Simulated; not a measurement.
The numbers below are computed, except where a source is named.
Species: neutral francium. Configuration: [Rn] 7s1 (the NIST ground configuration).

Code: a radial shooting solver on a logarithmic mesh with Libxc functionals. Model: non-relativistic Kohn-Sham, PBE, spin-polarised, spherical densities, point nucleus; open shells are filled with parallel spins first (spin-orbit coupling, left out, can overturn this in heavy ions); relativity is left out, which matters for an element this heavy.

Energy parts (hartree):
total: -22479.6830
kinetic: 22474.8325
electron-nucleus: -53394.0362
Hartree: 8837.7261
exchange-correlation: -398.2054

Orbitals (lengths in bohr, moments of r in powers of bohr; r(max) is where P^2 peaks):
orbital  occ.  eigenvalue (hartree)   <1/r>       <r^4>   r(max)
1s up       1             -3285.345   86.44   4.108e-07  0.01154
1s down     1             -3285.345   86.44   4.108e-07  0.01154
2s up       1             -562.0039   20.44  0.00006495  0.06256
2s down     1             -562.0038   20.44  0.00006495  0.06256
2p up       3             -542.5345   20.49  0.00004041  0.04845
2p down     3             -542.5344   20.49  0.00004041  0.04845
3s up       1             -138.0190   8.002    0.002132   0.1698
3s down     1             -138.0190   8.002    0.002132   0.1698
3p up       3             -128.6250   7.963    0.001862   0.1593
3p down     3             -128.6249   7.963    0.001862   0.1593
3d up       5             -111.0840   7.907    0.001206   0.1245
3d down     5             -111.0840   7.907    0.001206   0.1245
4s up       1             -32.90794   3.575     0.04343   0.3734
4s down     1             -32.90785   3.575     0.04343   0.3734
4p up       3             -28.67493   3.495     0.04543   0.3708
4p down     3             -28.67485   3.495     0.04543   0.3708
4d up       5             -20.81828   3.333     0.04940   0.3597
4d down     5             -20.81819   3.333     0.04940   0.3597
4f up       7             -10.03812   3.064     0.05827   0.3105
4f down     7             -10.03803   3.064     0.05827   0.3105
5s up       1              -6.51438   1.600      0.8749   0.7880
5s down     1              -6.51417   1.600      0.8748   0.7880
5p up       3              -4.97461   1.504       1.115   0.8190
5p down     3              -4.97437   1.505       1.114   0.8190
5d up       5              -2.35796   1.283       2.190   0.9035
5d down     5              -2.35757   1.283       2.189   0.9035
6s up       1              -0.83531  0.6439       28.77    1.780
6s down     1              -0.83376  0.6447       28.50    1.779
6p up       3              -0.46262  0.5495       57.43    2.003
6p down     3              -0.45984  0.5515       55.89    2.002
7s up       1              -0.07760  0.2017        2733    5.291

The highest occupied level is 7s up at -2.111 eV. The density falls to 0.001 e/bohr^3 at r = 4.86 bohr. Virial ratio -V/T = 2.00022. The electron density at the nucleus is 4.743e+05 e/bohr^3. Spin moment in Bohr magnetons: 1.

The calculation behind this took 0.29 s (wall time) on one thread (processor not recorded).
